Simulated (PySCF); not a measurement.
C2H12Si4, SMILES [SiH3][SiH]1C[SiH2][SiH2]C1. Heavy atoms are numbered as in [SiH3:1][SiH:2]1[CH2:3][SiH2:4][SiH2:5][CH2:6]1. Hydrogens are named by the atom that carries them.

The structure is a stationary point at PBE-D3(BJ)/def2-SVP. This is a generated structure with no PubChem entry under its InChIKey; it may be hypothetical. One conformer was computed; it need not be the lowest.

The numbers are results of PySCF with CAM-B3LYP/def2-TZVP, not measurements.

ESP charges are fitted to the potential on shells at 1.4 to 2.0 van der Waals radii. Atomic charges (e), one atom of each kind:

```tsv
atom	Löwdin	ESP fit	IAO	Mulliken	meta-Löwdin
Si1 (SiH3)	0.14	-0.11	0.31	0.10	0.22
Si2 (SiH)	0.16	0.45	0.67	0.25	…
C3 (CH2)	-0.50	-0.41	-0.81	-0.47	-0.67
Si4 (SiH2)	0.18	0.23	0.49	0.17	…
H on Si1	-0.04	-0.01	-0.11	-0.04	-0.08
H on Si2	-0.02	-0.11	-0.14	-0.04	-0.11
H on C3	0.15	0.13	0.15	0.14	…
H on Si4	-0.03	-0.09	-0.12	-0.04	…
```

Task: Some entries are withheld; supply them. (The exact figures need the calculation; the answer reports its results.)

Result: 
- Si2 (SiH), meta-Löwdin: 0.56
- Si4 (SiH2), meta-Löwdin: 0.38
- H on C3, meta-Löwdin: 0.12
- H on Si4, meta-Löwdin: -0.09

Task: Give the Mayer and Wiberg (Löwdin basis) orders of the bonds. (Estimate from the structure and the level; the computed values follow.)

Result: 
```json
[
 {"bond": "Si1–Si2", "Mayer": "0.96", "Wiberg": "1.08"},
 {"bond": "Si2–C3", "Mayer": "0.94", "Wiberg": "1.13"},
 {"bond": "C3–Si4", "Mayer": "0.95", "Wiberg": "1.15"},
 {"bond": "Si4–Si5", "Mayer": "0.96", "Wiberg": "1.05"},
 {"bond": "Si2–C6", "Mayer": "0.94", "Wiberg": "1.13"},
 {"bond": "Si5–C6", "Mayer": "0.95", "Wiberg": "1.15"}
]
```
